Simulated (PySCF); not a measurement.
Geometry (Å), X unknown:
```
atom      x      y      z
  N1   1.66  -0.12   0.57
  C2   0.77   0.18  -0.29
  X3  -1.12  -0.14   0.12
  H4   2.60   0.10   0.22
  H5   1.01   0.63  -1.28
  H6  -1.72  -1.09  -0.95
  H7  -1.89   1.19   0.05
  H8  -1.24  -0.77   1.51
```

Total charge 0, multiplicity 1, PBE0-D3(BJ)/def2-SVP geometry.

GIAO shieldings of the other atoms, PBE0, dyall-v2z on X and pcJ-1 elsewhere, two-component X2C with screened spin–orbit coupling, gas phase (PySCF).

| atoms | spin-free (ppm) | with spin–orbit (ppm) |
| --- | --- | --- |
| N1 | -165.0 | -163.7 |
| C2 | -10.8 | -8.1 |
| H4 | 19.32 | 19.27 |
| H5 | 22.04 | 21.85 |
| H6/H7/H8 | 26.90 | 26.92 |

The difference holds spin–orbit coupling.

What is X, and roughly what is its own shielding with spin–orbit coupling?

## Answers

X is germanium (Ge); σ = 1779 ppm at X3. The compound is `[H]/N=[CH]/[GeH3]`, CH5GeN.

Of two timed runs behind this (PBE0/pcJ-1 Ge:dyall-v2z NMR shielding; inputs of 8 atoms), the shorter needed 16 s of wall time and the longer 47 s, on one thread of Arm Neoverse V1. The hosts were shared, so the times are rough.
